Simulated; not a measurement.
Consider the cleavage of the Al–B bond: `[CH3][Al]([SiH3])[BH]O` + HCl → `[CH3][Al]([SiH3])[Cl]` + `BO`.

Computed with an electronic-structure code on PBE0-D4/def2-TZVP structures; ΔE is electronic, products minus reactants. CCSD(T)/CBS adds triple-zeta CCSD(T) − MP2 to the extrapolated MP2 energy (def2 sets, frozen cores). This one scheme is used for every species. DFT in def2-TZVPP. HSE06 is defined as in plane-wave codes. One conformer a species, not always the lowest.

CCSD(T)/CBS gives -217.2 kJ/mol.

Question: Another level gave -216.9 kJ/mol. Which?
A. HSE06-D4/def2-TZVPP
B. CAM-B3LYP/def2-TZVPP
C. revPBE/def2-TZVPP
D. CCSD/def2-TZVPP

Answer: D. CCSD/def2-TZVPP -216.9, CAM-B3LYP -222.8, revPBE -203.8, HSE06-D4 -210.0 kJ/mol.

Largest T1 diagnostic among the species: 0.014.

Leaving LDA and LC-ωPBE aside and taking each functional with its dispersion term where it has one, the values, not all of them listed here, spread over 28.2 kJ/mol, from BHLYP-D4 to PBE-D4. LDA lies +4.7 kJ/mol from PBE without D4. From r2SCAN to r2SCAN0 (25 % exact exchange), in def2-TZVPP and without D4, ΔE moves by −3.6 kJ/mol. At CCSD(T), def2-SVP lies −3.6 kJ/mol from the extrapolated value and def2-TZVPP +3.4 kJ/mol.

CCSD(T)/CBS has its own doubt, a few kJ/mol and more with outer-core shells, so smaller differences from it don't rank the levels.

Wall times of runs on species here (2 to 13 atoms): CCSD(T)/def2-SVP single point (4 runs), 0.1 to 6.5 s each; PBE0-D4/def2-TZVP vibrational analysis (4 runs), 1.5 s to 4.4 min each. They ran on 2 to 4 threads of Intel Xeon Platinum 8375C (where recorded). Some hosts were shared, so the times are rough. The program was a development build.
